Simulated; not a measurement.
Geometry (Å), basis def2-TZVP:
```xyz
2

Al     0.00000     0.00000    -0.11473
H      0.00000     0.00000     1.49143
```

Output of a run of the program:

```
WARN dft: RAYON_NUM_THREADS=1 ignored (pool sized by the plan → 1); use --threads N
Functional definition: PBE
integrals: 0.00 GiB planned
303 factors; their error is unknown
mean field: 0.09 GiB planned
mean field evaluation 1: about -6605.4549 eV, gradient 8.8e0 eV
mean field evaluation 2: about -6604.5670 eV, gradient 1.2e1 eV
mean field evaluation 4: about -6606.2534 eV, gradient 3.7e-1 eV
mean field evaluation 8: about -6606.2500 eV, gradient 2.9e-3 eV
mean field evaluation 16: about -6606.2512 eV, gradient 3.5e-2 eV
mean field -6606.24999093 eV, -242.7752092897 hartree, gradient 1.5e-5 eV, S^2 2.002166; 1 other end points of the search recorded, 0 dependent functions left out
the calculation of the forces begins
reference -6606.25002230 eV, -242.7752104424 hartree; 8, 6 occupied and 35, 37 virtual orbitals, 303 factors
relax step   1: F+E_penalty+E_count = -6606.24999093 eV  Δ(F+E_penalty+E_count) = +0.000e0 eV  max|allowed force component| = 1.359e-1 eV/Å  Δτ_max = 0.0000 Å  (38 SCF iters, accepted)
these checks for a lower state are left out or cut short: starts, cluster_reference, orbital_swaps, neighbouring_geometries, increment
integrals: 0.00 GiB planned
303 factors; their error is unknown
mean field: 0.09 GiB planned
mean field -6606.25078652 eV, -242.7752385268 hartree, gradient 2.1e-5 eV, S^2 2.002236; 0 other end points of the search recorded, 0 dependent functions left out
the calculation of the forces begins
reference -6606.25081788 eV, -242.7752396794 hartree; 8, 6 occupied and 35, 37 virtual orbitals, 303 factors
relax step   2: F+E_penalty+E_count = -6606.25078652 eV  Δ(F+E_penalty+E_count) = -7.956e-4 eV  max|allowed force component| = 3.410e-2 eV/Å  Δτ_max = 0.0047 Å  (25 SCF iters, accepted)
these checks for a lower state are left out or cut short: starts, cluster_reference, orbital_swaps, neighbouring_geometries, increment
integrals: 0.00 GiB planned
303 factors; their error is unknown
mean field: 0.08 GiB planned
mean field evaluation 32: about -6606.2508 eV, gradient 4.6e-5 eV
mean field -6606.25084167 eV, -242.7752405537 hartree, gradient 4.6e-5 eV, S^2 2.002261; 0 other end points of the search recorded, 0 dependent functions left out
the calculation of the forces begins
reference -6606.25087303 eV, -242.7752417063 hartree; 8, 6 occupied and 35, 37 virtual orbitals, 303 factors
relax step   3: F+E_penalty+E_count = -6606.25084167 eV  Δ(F+E_penalty+E_count) = -5.515e-5 eV  max|allowed force component| = 2.424e-4 eV/Å  Δτ_max = 0.0016 Å  (20 SCF iters, accepted)
integrals: 0.00 GiB planned
303 factors; their error is unknown
mean field: 0.08 GiB planned
mean field -6606.25084167 eV, -242.7752405537 hartree, gradient 4.6e-5 eV, S^2 2.002261; 2 other end points of the search recorded, 0 dependent functions left out
the calculation of the forces begins
reference -6606.25087303 eV, -242.7752417063 hartree; 8, 6 occupied and 35, 37 virtual orbitals, 303 factors
Total energy: -6606.25087303 eV, -242.7752417063 hartree
Atom 0 at    -0.000000     0.000000    -0.121037 Å, force    -0.000000     0.000000    -0.000242 eV/Å
Atom 1 at     0.000000    -0.000000     1.497746 Å, force     0.000000    -0.000000     0.000242 eV/Å
Dipole moment:     0.000000    -0.000000    -0.104471 e Å
```

### Question
Write an input that produces this run.

### Answer
The occupations (8 and 6) and S² ≈ 2 show that this run relaxes triplet AlH, an excited state; the molecule's ground state is a closed-shell singlet. One answer among several that fit: 
Input:
```yaml
crystal:
  periodic: [false, false, false]
  atoms:
    - {symbol: Al, position_ang: [-0.00000000, -0.00000000, -0.11472573]}
    - {symbol: H, position_ang: [0.00000000, 0.00000000, 1.49143454]}
basis:
  gaussian:
    orbitals: def2-TZVP
hamiltonian:
  xc: {name: PBE}
magnetization: {spin_polarized: true, initial_magnetization: 2}
relax: {f_tol: 0.003, max_steps: 100}
```
